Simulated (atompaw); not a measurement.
# Pseudopotential generation for oxygen: PAW (atompaw), LDA (PW92), scalar-relativistic.

- Element: oxygen (O)
- Generator: atompaw 4.2.0.5
- Type: PAW
- Functional: LDA (PW92)
- Relativity: scalar-relativistic
- Frozen core: [He]
- Valence charge: 6
- Reference configuration: 2s2 2p3 (charge +1)
- Partial waves: 2s (bound): rc 1.60 bohr; 2s channel at 0.35 Ry: rc 1.60 bohr; 2p (bound): rc 1.60 bohr; 2p channel at -1.4 Ry: rc 1.60 bohr; 3d channel at 0.05 Ry: rc 1.60 bohr
- Local potential: bessel scheme, radius 1.50 bohr
- Core correction: smooth core density matched at 0.80 bohr
- Augmentation charge: besselshape compensation charge, radius 1.30 bohr; PAW radius 1.60 bohr; waves and projectors: custom polynom vanderbiltortho

All-electron outer shells of the reference configuration (LDA (PW92), scalar-relativistic, ld1.x):

```csv
shell,level (eV),outermost node (bohr),outermost maximum (bohr)
2s,-39.40,0.28,0.86
2p,-24.59,–,0.78
```

What the tests gave:

| Item | Value |
| --- | --- |
| Cutoffs needed | 25 Ry and 45 Ry (the cutoffs (Ry, on a coarse ladder) from which the occupation-weighted sum of valence levels, in a spherical-Bessel basis at the reference potential, stays within 10 and 1 mRy of its value at 400 Ry) |
| Ghost test | no extra level below or beside the all-electron valence levels (s, p, d, f tested) (spherical-Bessel basis up to 400 Ry, 20 bohr box) |
| Lowest eigenvalue of the overlap operator | 0.84 (s channel) |
| Overlap eigenvalues printed by atompaw (projector basis) | 0.351, 0.479, 8.57, 13.6, 2.1e+03 |
| Share of each valence orbital outside the PAW sphere | 2s 14 %, 2p 17 % |

Generation and tests took about 0.44 s on one core of a shared server CPU.
